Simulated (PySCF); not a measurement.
Several compounds and their computed core spectra got separated.

Computed with delta-SCF UKS SCAN, pcX-2 on the ionised atom, pcseg-1 elsewhere, spin-free X2C (PySCF 2.14.0). Geometries: PBE0-D3(BJ)/def2-SVP; isolated species, one conformer each.

Line lists (1s up to Mg, 2p3/2 beyond, nothing for Ge; areas count atoms within a level, one atom standing for each set equivalent by bonding):
1. C 1s: 290.16 (area 1), 290.65 (area 1), 290.74 (area 1), 292.14 (area 1) eV; F 1s: 691.88 eV
2. C 1s: 289.43 (area 2), 289.83 (area 1), 290.06 (area 1), 290.29 (area 2), 290.71 (area 1) eV
3. C 1s: 292.05 eV; N 1s: 404.80 eV; F 1s: 692.29 eV; Si 2p3/2: 108.11 eV

Structures:
A. `F[C@H]1[GeH2][CH2]CC1`
B. `C=[C](C)[GeH]1[CH]=CC=[CH]1`
C. `CN[SiH2]F`

Question: Match each list to its structure.

Answer: 
- 1 = A: no other candidate has this set of levels. C 1s: 290.16 sp3 carbon bound to germanium, 290.65 ring CH2 carbon, 290.74 ring CH2 carbon, 292.14 sp3 C–F carbon; F 1s: 691.88 alkyl fluorine.
- 2 = B: no other candidate has this set of levels. C 1s: 289.43 alkene CH carbon (×2), 289.83 terminal =CH2 carbon, 290.06 fully substituted alkene carbon, 290.29 alkene CH carbon (×2), 290.71 allylic carbon.
- 3 = C: no other candidate has this set of levels. C 1s: 292.05 N-methyl carbon; N 1s: 404.80 silicon-bound nitrogen; F 1s: 692.29 silicon-bound fluorine; Si 2p3/2: 108.11 fluorine-bound silicon.

The 2p values add to the ΔSCF energy of one spin-free hole a correction within the shell (spin–orbit coupling, ligand field). 2 of these hole states are spin-contaminated (⟨S²⟩ up to 0.92, against 0.75; counted from 0.85) and less certain.

Cost: 3 timed runs behind this (inputs of 10 to 18 atoms) took 18 to 91 s of wall time each, on one thread of Arm Neoverse V1 (where recorded). Some hosts were shared with other jobs.
